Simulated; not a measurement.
Reactions of C$_{2}$H$_{7}$AlSSi (`C=[C]([AlH2])[SiH2]S`).

Isolated molecules relaxed with PBE0-D4/def2-TZVP; ΔE leaves out vibrations. CCSD(T)/CBS adds triple-zeta CCSD(T) − MP2 to the extrapolated MP2 energy (def2 sets, frozen cores). This one scheme is used for every species. Functionals use def2-TZVPP. For Ga, Ge, Se outer-core shells are correlated without core-valence functions, which leaves a few kJ/mol of doubt a bond. Scalar relativity is left out up to krypton. Each species was taken in one conformer, which may not be the lowest. Close contacts that the SMILES don't draw, and that count in the energies: S···Al 2.57 Å in `C=[C]([AlH2])[SiH2]S`.

```tsv
reaction	B2PLYP (kJ/mol)	CCSD(T)/CBS(def2) (kJ/mol)
`C=[C]([AlH2])[SiH2]S` + `[OH][Ga]([OH])[OH]` → `C=[C]([AlH2])[SiH2]O` + `[OH][Ga]([OH])[SH]`	-52	-47
`C=[C]([AlH2])[SiH2]S` → `C[C]1([SiH3])[AlH][S]1`	17	14
`C=[C]([AlH2])[SiH2]S` + `BNC` → `BN(C)[SiH2]S` + `C=[CH][AlH2]`	-11	-8
`C=[C]([AlH2])[SiH2]S` + `BO` → `BO[SiH2]S` + `C=[CH][AlH2]`	-70	-61
`C=[C]([AlH2])[SiH2]S` + `BN(B)C` → `BN(C)[SiH2]S` + `B[C](=C)[AlH2]`	67	71
`C=[C]([AlH2])[SiH2]S` + `FCC(=S)S` → `FCC(=S)[SiH2]S` + `C=[C]([AlH2])S`	47	44
`C=[C]([AlH2])[SiH2]S` → `C[SiH]1[CH2][Al]1[SH]`	-36	-35
`C=[C]([AlH2])[SiH2]S` + `C[SeH]` → `C[Se][SiH2]S` + `C=[CH][AlH2]`	-44	-42
`C=[C]([AlH2])[SiH2]S` + `[SiH3]SS` → `[SiH3]S[SiH2]S` + `C=[C]([AlH2])S`	-52	-51
`C=[C]([AlH2])[SiH2]S` + `[CH3][GeH2][CH3]` → `[CH3][GeH2][CH2][AlH2]` + `C=C[SiH2]S`	24	23
```

Largest T1 diagnostic: 0.016, for `FCC(=S)S`.

Wall-clock times of runs on species here (5 to 13 atoms): PBE0-D4/def2-TZVPP single point (23 runs), 0.65 to 5.5 s each; PBE0-D4/def2-TZVP vibrational analysis (16 runs), 13 s to 4.2 min each. They ran on 2 to 4 threads of various AMD EPYC, Arm Neoverse and Intel Xeon processors (where recorded). Some hosts were shared with other jobs. The program was a development build.
